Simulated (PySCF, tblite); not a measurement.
Isomers of C6H8NO (doublet state), one GFN2-xTB conformer each. Single-point energies are computed at B3LYP/pcH-1 (PySCF, gas phase, no added dispersion term), electronic only. GFN2-xTB treats the open shell by occupation alone, and not every SCF solution was tested for stability.

| SMILES | GFN2-xTB relative energy (kcal/mol) |
| --- | --- |
| CC(=O)[C]1C=CNC1 | 0.0 |
| C#C[CH]C(=O)N(C)C | 40.1 |

Conformers: `[CH3:1][C:2](=[O:3])[C:4]1[CH:5]=[CH:6][NH:7][CH2:8]1` (doublet state) with C1–C2–C4–C5 0°; `[CH:1]#[C:2][CH:3][C:4](=[O:5])[N:6]([CH3:7])[CH3:8]` (doublet state) with C2–C3–C4–O5 -153°, C3–C4–N6–C7 7°.

Question: What does B3LYP/pcH-1 give for the same structures?

Answer: 
```json
{"SMILES": "CC(=O)[C]1C=CNC1", "B3LYP/pcH-1 E (Eh)": "-363.41543", "B3LYP/pcH-1 (kcal/mol)": "0.0", "GFN2-xTB (kcal/mol)": "0.0", "point group": "Cs"}
{"SMILES": "C#C[CH]C(=O)N(C)C", "B3LYP/pcH-1 E (Eh)": "-363.35229", "B3LYP/pcH-1 (kcal/mol)": "39.6", "GFN2-xTB (kcal/mol)": "40.1", "point group": "C1"}
```

Both levels put the same isomer lowest. As drawn, the lower has an N–H bond, which the higher lacks.

Question: What happens when harmonic zero-point energies from GFN2-xTB frequencies are added?

Answer: 
```tsv
SMILES	ZPE (kcal/mol)	electronic (kcal/mol)	with ZPE (kcal/mol)
CC(=O)[C]1C=CNC1	79.0	0.0	0.0
C#C[CH]C(=O)N(C)C	76.9	39.6	37.5
```

The zero-point energies span 2.1 kcal/mol. The order is unchanged.

Wall time of the runs with 16 atoms in the input: PySCF (2 runs), 2.2 to 3.2 min each. They ran on one thread of AMD EPYC or Intel Xeon at 2.5 GHz. The hosts were shared with other jobs, which can slow a run.
